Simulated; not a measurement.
Consider the cleavage of the In–Si bond: `[SiH3][In]([Cl])[Cl]` + CH₃SH → `C[S][In]([Cl])[Cl]` + SiH₄.

Program: an electronic-structure code. Geometries: PBE0-D4/def2-TZVP. ΔE: electronic, gas phase. CCSD(T)/CBS is the MP2 limit (def2-TZVPP, def2-QZVPP) plus CCSD(T) − MP2 in def2-TZVPP, frozen cores. This one scheme is used for every species. DFT in def2-TZVPP. Elements past krypton have def2 core potentials. For In outer-core shells are correlated without core-valence functions, which leaves a few kJ/mol of doubt a bond. Each species was taken in one conformer, which may not be the lowest.

`[SiH3][In]([Cl])[Cl]`:

```xyz
7

Si   -0.530   -0.711   -0.911
In    0.538    0.729    0.907
Cl   -0.168    0.776    3.124
Cl    2.346    2.160    0.600
H    -0.183   -2.128   -0.633
H    -0.003   -0.300   -2.234
H    -2.000   -0.525   -0.854
```

CH₃SH:

```xyz
6

C     0.152    0.201   -0.422
S    -0.790   -0.956    0.596
H    -0.131    1.234   -0.220
H    -0.099   -0.031   -1.457
H     1.225    0.070   -0.287
H    -0.356   -0.519    1.788
```

`C[S][In]([Cl])[Cl]`:

```xyz
8

C    -0.381    0.711   -1.283
S     0.053   -1.033   -0.985
In    0.453   -1.001    1.329
Cl    0.218    0.999    2.477
Cl    1.074   -2.836    2.578
H     0.440    1.377   -1.029
H    -0.581    0.783   -2.352
H    -1.276    1.000   -0.735
```

SiH₄:

Cartesian coordinates in Å:
```
Si 0.000 0.000 0.000
H -1.479 0.123 0.024
H 0.436 -0.934 1.068
H 0.611 1.334 0.228
H 0.432 -0.523 -1.321
```

```json
{"level": "r2SCAN-D4", "ΔE (kJ/mol)": "-35.8"}
{"level": "r2SCAN0-D4", "ΔE (kJ/mol)": "-34.7"}
{"level": "r2SCAN", "ΔE (kJ/mol)": "-34.9"}
{"level": "r2SCAN0", "ΔE (kJ/mol)": "-33.6"}
{"level": "CAM-B3LYP", "ΔE (kJ/mol)": "-32.2"}
{"level": "HF/def2-TZVPP", "ΔE (kJ/mol)": "-41.2"}
{"level": "SCS-MP2/def2-TZVPP", "ΔE (kJ/mol)": "-42.8"}
{"level": "CCSD/CBS(def2)", "ΔE (kJ/mol)": "-37.1"}
```

**Question.** What does CCSD(T)/CBS give? (Best estimate.)

**Answer.** Computed: -39.7 kJ/mol. The listed levels differ from it by 3.9, 5.0, 4.8, 6.1, 7.5, -1.5, -3.1, 2.6 kJ/mol.

Largest T1 diagnostic among the species: 0.013.

Leaving LDA and LC-ωPBE aside and taking each functional with its dispersion term where it has one, the values, not all of them listed here, spread over 9.2 kJ/mol, from BHLYP-D4 to PBE-D4. The D4 term adds −5.4 kJ/mol with B3LYP and −3.0 kJ/mol with PBE0; it sums over pairs of atoms, weighted by their polarisabilities, and B3LYP, whose exchange is more repulsive, gets the larger term. From BLYP to BHLYP (50 % exact exchange), in def2-TZVPP and without D4, ΔE moves by −4.8 kJ/mol.

B3LYP here is the variant with VWN-RPA as its local correlation; programs differ in this.

CCSD(T)/CBS has its own doubt, a few kJ/mol and more with outer-core shells, so smaller differences from it don't rank the levels.

Wall-clock times of runs on species here (5 to 8 atoms): PBE-D4/def2-TZVPP single point (4 runs), 0.4 to 2.8 s each on 2 to 4 threads; BHLYP-D4/def2-TZVPP single point (4 runs), 0.4 to 4.4 s each on 2 to 4 threads; r2SCAN-D4/def2-TZVPP single point (4 runs), 0.65 to 6.5 s each on 2 to 4 threads; CCSD(T)/def2-QZVPP single point (2 runs), 12 to 14 s each on 2 to 4 threads; MP2/def2-QZVPP single point (2 runs), 13 to 20 s each on 4 threads; PBE0-D4/def2-TZVP vibrational analysis (4 runs), 7.5 s to 2.8 min each on 2 to 4 threads. They ran on various Arm Neoverse and Intel Xeon processors (where recorded). Some hosts were shared, and the program was a development build.
